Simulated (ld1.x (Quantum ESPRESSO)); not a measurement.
## Cutoff test, Np (Z = 93), TM semilocal

| Item | Value |
| --- | --- |
| Element | Np |
| Generator | ld1.x (Quantum ESPRESSO) 7.5 |
| Type | norm-conserving Troullier–Martins (semilocal form) |
| Functional | PBE |
| Relativity | scalar-relativistic |
| Frozen core | [Xe] 4f14 5d10 |
| Valence charge | 15 |
| Reference configuration | 5f4 6s2 6p6 6d0 7s0 7p0 (charge +3) |
| Partial waves | 6s (bound): rc 1.80 bohr; 6p (bound): rc 1.85 bohr; 6d (bound, empty): rc 2.15 bohr; 5f (bound): rc 1.35 bohr |
| Local potential | the f channel |
| Core correction | Bessel-smoothed model core, default radius (core density twice the valence density) |

The pseudo-atom Hamiltonian at the reference potential is diagonalised in spherical Bessel functions j_l(qr) that vanish at 20 bohr, with q² up to the cutoff. All-electron valence levels (Ry): 6s -5.3625, 7s -1.6333, 6p -3.4290, 7p -1.1858, 6d -1.6562, 5f -1.9896.

Question: How do the lowest levels (Ry) of each channel move with the cutoff, and are there ghosts?

Answer:

```
cutoff (Ry)     s #1     s #2     p #1     p #2     d #1     d #2     f #1     f #2  Σ f·Δε (mRy)
          8  -4.9629  -1.5751  -3.3175  -1.1658  -1.6462  -0.7176  -0.7964  -0.4456        6241.0
         18  -5.3258  -1.6584  -3.3948  -1.1806  -1.6555  -0.7221  -0.9602  -0.5058        4396.0
         40  -5.3559  -1.6687  -3.4261  -1.1901  -1.6562  -0.7223  -1.4080  -0.6001        2356.9
         60  -5.3613  -1.6707  -3.4288  -1.1907  -1.6562  -0.7223  -1.7609  -0.6390         918.0
        110  -5.3625  -1.6709  -3.4290  -1.1907  -1.6562  -0.7223  -1.9857  -0.6575          15.3
        180  -5.3625  -1.6709  -3.4290  -1.1907  -1.6562  -0.7223  -1.9895  -0.6579           0.2
        400  -5.3625  -1.6709  -3.4290  -1.1907  -1.6562  -0.7223  -1.9895  -0.6579           0.0
```

Result: no extra level below or beside the all-electron valence levels (s, p, d, f tested); the semilocal form is local in each channel, so this says nothing of the separable form that plane-wave codes build from it; 10 mRy is reached at 120 Ry and 1 mRy at 140 Ry.

2 of 7 tests not solved or not reliable.

Time and hardware: the calculation behind this needed 2.5 s on one thread (processor not recorded).
